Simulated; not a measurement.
Question: Coulomb parameter of the 5f shell of the berkelium ion Bk2+ in the model configuration [Rn] 5f8 7s1, as a second difference U = [E(n + 0.5) + E(n - 0.5) - 2 E(n)] / (0.5)^2 with all orbitals relaxed. "Bare": the charge of the atom changes with n. "Screened": the 7s shell takes up the change at fixed total charge, which measures U(5f,5f) + U(7s,7s) - 2 U(5f,7s). All-electron calculation, Dirac Kohn-Sham, BLYP, spin-unpolarised, spherical densities, finite nucleus; open shells are shared between the two j in proportion to 2j + 1; Fermi nuclear charge, rms radius 5.82 fm (estimated from 0.836 A^(1/3) + 0.57 fm). Program: a radial shooting solver on a logarithmic mesh with Libxc functionals. Estimate both.

Answer: U(bare) = 13.984 eV, U(screened by 7s) = 4.233 eV.

Time and hardware: 5 timed runs behind this took 0.19 s of wall time each, on one thread (processor not recorded).
